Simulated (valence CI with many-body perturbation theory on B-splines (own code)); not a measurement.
## E1 line list for Og36+

Computed by configuration interaction combined with many-body perturbation theory (CI+MBPT): four valence electrons over a frozen Dirac-Fock core [Xe] 4f14 5d10, a basis of 8 s, 8 p, 9 d, 9 f, 6 g, 3 h, 2 i functions for each j, with the one-electron correlation potential Σ1, the two-electron term Σ2, the three-electron term Σ3, Breit, model QED; selected CI, second order for the rest (own B-spline code, finite nucleus).

No measured spectrum was set against this ion. As an estimate, large intervals hold to a few tenths of a per cent, small ones and those within an open d or f shell to about a per cent. Core correlation moves these levels by up to 15000 cm⁻¹, and in measured spectra 5 to 20 % of such shifts remained as error; rates that hang on mixing are uncertain with them. The start configuration was taken from a lighter ion of the sequence.

Lines 51 to 100 of 122 in falling wavelength, among levels below 35.334 eV, chosen from the strongest by gf and those to the six lowest levels. Wavelengths and rates use the calculated energies. Electric multipoles are in the length gauge, E1 and E2 with the static RPA response of the core. Weak lines are less certain than strong ones. Lines between different terms over intervals too small for the method are left out, as are lines whose strength nearly cancels. The highest levels of a list are the least certain.

Levels are named by their leading jj configuration (3d3/2^4 stands for four electrons in 3d with j = 3/2), which in mixed levels can hold well under half, so a name can repeat and another be missing. Letters in brackets count levels of one name in rising energy.

| λ vac (nm) | Upper | Lower | A (s⁻¹) | log gf | Branch % |
| --- | --- | --- | --- | --- | --- |
| 192.6 | (5f5/2^2 5f7/2^2) J=4 [c] | (5f5/2^3 6s) J=4 | 1.12e+02 | -6.25 | 0.4 |
| 191.7 | (5f5/2^2 5f7/2 6s) J=5 | (5f5/2^2 5f7/2^2) J=5 [b] | 3.65e+02 | -5.66 | 0.3 |
| 190.1 | (5f5/2^2 5f7/2^2) J=4 [d] | (5f5/2^3 6s) J=5 | 1.71e+03 | -5.08 | 8.2 |
| 179.2 | (5f5/2^2 5f7/2^2) J=5 [c] | (5f5/2^3 6s) J=5 | 1.42e+03 | -5.12 | 8.9 |
| 177.0 | (5f5/2^3 6s) J=1 | (5f5/2^3 5f7/2) J=1 [b] | 4.81e+02 | -6.17 | 0.0 |
| 175.9 | (5f5/2^2 5f7/2^2) J=6 [d] | (5f5/2^3 6s) J=5 | 4.83e+02 | -5.54 | 3.1 |
| 175.2 | (5f5/2^2 5f7/2 6s) J=5 | (5f5/2^2 5f7/2^2) J=4 [b] | 7.52e+01 | -6.42 | 0.1 |
| 170.6 | (5f5/2^2 5f7/2^2) J=3 [e] | (5f5/2^3 6s) J=2 [a] | 1.31e+02 | -6.40 | 0.6 |
| 167.9 | (5f5/2^3 6s) J=3 | (5f5/2^3 5f7/2) J=2 [c] | 5.11e+02 | -5.82 | 0.1 |
| 167.1 | (5f5/2^3 6s) J=3 | (5f5/2^3 5f7/2) J=3 [c] | 1.31e+03 | -5.42 | 0.3 |
| 161.2 | (5f5/2^2 5f7/2^2) J=5 [d] | (5f5/2^3 6s) J=5 | 7.31e+01 | -6.50 | 0.6 |
| 160.5 | (5f5/2^3 6s) J=2 [a] | (5f5/2^3 5f7/2) J=1 [b] | 3.38e+02 | -6.19 | 0.0 |
| 155.5 | (5f5/2^2 5f7/2^2) J=4 [e] | (5f5/2^3 6s) J=5 | 4.61e+03 | -4.82 | 24.4 |
| 154.4 | (5f5/2^2 5f7/2^2) J=2 [e] | (5f5/2^3 6s) J=2 [a] | 4.03e+03 | -5.14 | 26.5 |
| 149.8 | (5f5/2^2 5f7/2^2) J=4 [d] | (5f5/2^3 6s) J=4 | 6.89e+02 | -5.68 | 3.3 |
| 142.9 | (5f5/2^2 5f7/2^2) J=5 [c] | (5f5/2^3 6s) J=4 | 1.36e+03 | -5.34 | 8.6 |
| 141.7 | (5f5/2^2 5f7/2^2) J=2 [e] | (5f5/2^3 6s) J=1 | 1.83e+03 | -5.56 | 12.0 |
| 137.6 | (5f5/2^3 6s) J=3 | (5f5/2^3 5f7/2) J=4 [c] | 6.81e+02 | -5.87 | 0.2 |
| 130.0 | (5f5/2^3 6s) J=4 | (5f5/2^3 5f7/2) J=4 [a] | 9.65e+02 | -5.66 | 1.9 |
| 128.3 | (5f5/2^2 5f7/2^2) J=3 [c] | (5f5/2^3 6s) J=4 | 1.55e+02 | -6.57 | 0.9 |
| 127.4 | (5f5/2^2 5f7/2^2) J=4 [e] | (5f5/2^3 6s) J=4 | 2.12e+03 | -5.33 | 11.2 |
| 126.4 | (5f5/2^2 5f7/2^2) J=3 [d] | (5f5/2^3 6s) J=4 | 8.62e+02 | -5.84 | 9.0 |
| 122.4 | (5f5/2^3 6s) J=5 | (5f5/2^3 5f7/2) J=6 [a] | 1.32e+02 | -6.49 | 0.9 |
| 119.1 | (5f5/2^2 5f7/2^2) J=5 [e] | (5f5/2^3 6s) J=5 | 8.99e+03 | -4.68 | 30.6 |
| 114.1 | (5f5/2^3 6s) J=1 | (5f5/2^3 5f7/2) J=2 [b] | 5.28e+03 | -5.51 | 0.4 |
| 111.8 | (5f5/2^2 5f7/2^2) J=4 [f] | (5f5/2^3 6s) J=5 | 4.08e+04 | -4.16 | 60.3 |
| 111.0 | (5f5/2^3 6s) J=4 | (5f5/2^3 5f7/2) J=5 [a] | 1.13e+00 | -8.73 | 0.0 |
| 109.8 | (5f5/2^3 6s) J=5 | (5f5/2^3 5f7/2) J=4 [a] | 5.48e+02 | -5.96 | 3.7 |
| 109.5 | (5f5/2^2 5f7/2 6s) J=6 | (5f5/2^2 5f7/2^2) J=6 [a] | 6.23e+02 | -5.84 | 1.3 |
| 107.0 | (5f5/2^3 6s) J=2 [a] | (5f5/2^3 5f7/2) J=2 [b] | 6.35e+02 | -6.26 | 0.1 |
| 106.5 | (5f5/2^3 6s) J=3 | (5f5/2^3 5f7/2) J=4 [b] | 5.22e+03 | -5.21 | 1.3 |
| 102.3 | (5f5/2^3 6s) J=1 | (5f5/2^3 5f7/2) J=2 [a] | 2.41e+04 | -4.95 | 2.1 |
| 101.9 | (5f5/2^2 5f7/2^2) J=5 [e] | (5f5/2^3 6s) J=4 | 8.24e+03 | -4.85 | 28.1 |
| 101.7 | (5f5/2^2 5f7/2^2) J=3 [e] | (5f5/2^3 6s) J=4 | 1.43e+03 | -5.81 | 6.4 |
| 101.5 | (5f5/2^2 5f7/2 6s) J=6 | (5f5/2^3 5f7/2) J=5 [c] | 2.56e+03 | -5.29 | 5.2 |
| 100.5 | (5f5/2^2 5f7/2 6s) J=5 | (5f5/2^3 5f7/2) J=5 [c] | 1.94e+02 | -6.49 | 0.2 |
| 99.11 | (5f5/2^3 6s) J=2 [a] | (5f5/2^3 5f7/2) J=3 [b] | 5.74e+03 | -5.37 | 0.6 |
| 96.55 | (5f5/2^2 5f7/2^2) J=4 [f] | (5f5/2^3 6s) J=4 | 1.55e+04 | -4.71 | 22.9 |
| 96.53 | (5f5/2^3 6s) J=2 [a] | (5f5/2^3 5f7/2) J=2 [a] | 4.13e+03 | -5.54 | 0.4 |
| 95.89 | (5f5/2^3 6s) J=5 | (5f5/2^3 5f7/2) J=5 [a] | 1.68e+03 | -5.59 | 11.4 |
| 95.70 | (5f5/2^3 6s) J=2 [a] | (5f5/2^3 5f7/2) J=3 [a] | 1.82e+03 | -5.90 | 0.2 |
| 93.95 | (5f5/2^3 6s) J=1 | (5f5/2^3 5f7/2) J=1 [a] | 2.47e+03 | -6.01 | 0.2 |
| 93.46 | (5f5/2^3 6s) J=2 [b] | (5f5/2^3 5f7/2) J=2 [b] | 1.08e+03 | -6.15 | 1.3 |
| 92.43 | (5f5/2^2 5f7/2 6s) J=6 | (5f5/2^3 5f7/2) J=6 [b] | 1.23e+04 | -4.69 | 25.0 |
| 91.58 | (5f5/2^2 5f7/2 6s) J=5 | (5f5/2^3 5f7/2) J=6 [b] | 4.55e+04 | -4.20 | 37.0 |
| 89.09 | (5f5/2^3 6s) J=2 [a] | (5f5/2^3 5f7/2) J=1 [a] | 7.18e+03 | -5.37 | 0.8 |
| 88.99 | (5f5/2^2 5f7/2 6s) J=5 | (5f5/2^3 5f7/2) J=4 [c] | 1.56e+02 | -6.69 | 0.1 |
| 87.38 | (5f5/2^3 6s) J=2 [b] | (5f5/2^3 5f7/2) J=3 [b] | 3.91e+02 | -6.65 | 0.5 |
| 85.37 | (5f5/2^3 6s) J=2 [b] | (5f5/2^3 5f7/2) J=2 [a] | 5.32e+03 | -5.54 | 6.3 |
| 84.73 | (5f5/2^3 6s) J=2 [b] | (5f5/2^3 5f7/2) J=3 [a] | 4.13e+03 | -5.65 | 4.9 |

Problem. How does gf follow from A for the line at 93.95 nm?

Solution. gf = 1.4992 × (2J+1)_upper × A / σ², with σ = 106442 cm⁻¹ and 2J+1 = 3: gf = 9.81e-07.

Cost: the run behind this took 7 min (wall time) on one thread of Arm Neoverse V1. The host was shared with other jobs.
